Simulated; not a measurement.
Results at the PBE0-D4/def2-TZVP geometry: HOMO energy (ωB97M-V/def2-TZVPP) -8.59 eV; HOMO–LUMO gap (ωB97M-V/def2-TZVPP) 9.10 eV; LUMO energy (B3LYP/def2-TZVPP) -1.75 eV.

Which molecule gave them?
A. `N=C(O)[SiH2][SeH]`
B. `O/C([TeH])=C\S`
C. `COC(=S)[TeH]`
D. `[AlH2][O][SiH2]Br`

C. The others give `N=C(O)[SiH2][SeH]`: -9.27, 10.51, -0.97; `O/C([TeH])=C\S`: -8.15, 9.03, -1.19; `[AlH2][O][SiH2]Br`: -10.46, 10.67, -1.60.

B3LYP here is the variant with VWN-RPA as its local correlation; programs differ in this.

Wall-clock times of runs on species here: PBE0-D4/def2-TZVP relaxation (4 runs), 18 to 83 s each. They ran on 4 threads of Arm Neoverse V1 or Intel Xeon 6975P-C. Shared hosts; development build.
